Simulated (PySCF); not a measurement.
Isomers of C5H13AlN2, from PBE0-D3(BJ)/def2-SVP geometry optimisation, gas phase (PySCF 2.14.0). One conformer each, no zero-point energy, no frequencies.

Question: Which is lower in electronic energy at this level?
A. `[CH3:1][N+:2]([CH3:3])([AlH3-:4])[CH2:5][CH2:6][C:7]#[N:8]` with C1–N2–C5–C6 172°, N2–C5–C6–C7 177°: A = 2695, B = 890.3, C = 799.6 MHz, dipole 5.01 D
B. AlMe2(fmdMe), `C[N]1C=[N](C)->[Al]1([CH3])[CH3]`: A = 1551, B = 1503, C = 1095 MHz, dipole 3.06 D

Answer: B. That is AlMe2(fmdMe) (`C[N]1C=[N](C)->[Al]1([CH3])[CH3]`), 62.1 kcal/mol below the other.

| SMILES | mapped SMILES | E (Eh) | relative (kcal/mol) | relative (kJ/mol) | dipole (D) |
| --- | --- | --- | --- | --- | --- |
| C[N]1C=[N](C)->[Al]1([CH3])[CH3] | – | -549.59037 | 0.0 | 0.0 | 3.06 |
| C[N+](C)([AlH3-])CCC#N | [CH3:1][N+:2]([CH3:3])([AlH3-:4])[CH2:5][CH2:6][C:7]#[N:8] | -549.49138 | 62.1 | 259.9 | 5.01 |

Of two timed runs behind this (PBE0-D3(BJ)/def2-SVP geometry optimisation; inputs of 21 atoms), the shorter took 1.8 min of wall time and the longer 4.1 min, on 1 to 2 threads of Arm Neoverse N1 or Intel Xeon Platinum 8259CL. The hosts were shared with other jobs.
